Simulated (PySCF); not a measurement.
Ge(H)3(OSiH3) (GeH₆OSi), SMILES [SiH3][O][GeH3]. Atoms are numbered in the order given.

```xyz
9

Ge     1.1169    -0.1704     0.1146
O     -0.5510    -0.1634    -0.5232
Si    -2.0359     0.3985    -0.0432
H      1.9566    -0.9305    -0.9239
H      1.5919     1.2900     0.2681
H      1.1190    -0.8900     1.4800
H     -2.4396    -0.2004     1.2662
H     -3.0355     0.0244    -1.0804
H     -2.0238     1.8856     0.1123
```

Geometry optimised at B3LYP-D3(BJ)/def2-SVP. This is a generated structure with no PubChem entry under its InChIKey; it may be hypothetical.

Method: PBE/def2-TZVPD run with PySCF.

Mulliken values depend strongly on the basis, most of all with diffuse functions as here. ESP charges are fitted to the potential on shells at 1.4 to 2.0 van der Waals radii. Atomic charges (e):

```tsv
atom	Mulliken	meta-Löwdin	ESP fit
Ge1	0.07	0.57	0.29
O2	-0.24	-0.77	-0.31
Si3	0.14	0.69	0.32
H4	0.04	-0.05	-0.03
H5	0.04	-0.06	-0.03
H6	0.05	-0.06	-0.03
H7	-0.03	-0.11	-0.07
H8	-0.04	-0.10	-0.06
H9	-0.03	-0.11	-0.07
```
